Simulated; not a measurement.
Reaction (cleavage of the B–B bond): `FB(F)B(F)F` + CH₃OH → `COB(F)F` + `FBF`

Program: an electronic-structure code. Geometries: PBE0-D4/def2-TZVP. ΔE: electronic, gas phase. CCSD(T)/CBS adds triple-zeta CCSD(T) − MP2 to the extrapolated MP2 energy (def2 sets, frozen cores). This one scheme is used for every species. Functionals use def2-TZVPP. Each species was taken in one conformer, which may not be the lowest.

CCSD(T)/CBS gives -164.9 kJ/mol.

(1) Another level gave -175.3 kJ/mol. Which?
A. ωB97X-V/def2-TZVPP
B. B97M-V/def2-TZVPP
C. BHLYP/def2-TZVPP
D. revPBE-D4/def2-TZVPP

Largest T1 diagnostic among the species: 0.014.

## Answers

(1) C. BHLYP -175.3, ωB97X-V -161.6, B97M-V -168.1, revPBE-D4 -150.4 kJ/mol.

From PBE to PBE0 (25 % exact exchange), in def2-TZVPP and without D4, ΔE moves by −8.1 kJ/mol. At CCSD(T), def2-SVP lies −19.1 kJ/mol from the extrapolated value and def2-TZVPP −0.9 kJ/mol. In def2-TZVPP, CCSD(T) changes the Hartree–Fock value by +17.4 kJ/mol (the triples alone add +1.9 kJ/mol) and MP2 changes it by +12.0 kJ/mol.

CCSD(T)/CBS has its own doubt, a few kJ/mol and more with outer-core shells, so smaller differences from it don't rank the levels.

Wall-clock times of runs on species here (4 to 8 atoms): CCSD(T)/def2-SVP single point (4 runs), 0.4 to 4.2 s each; PBE0-D4/def2-TZVP vibrational analysis (4 runs), 14 s to 1.9 min each. They ran on 2 to 4 threads of Arm Neoverse V1 (where recorded). Some hosts were shared with other jobs. The program was a development build.
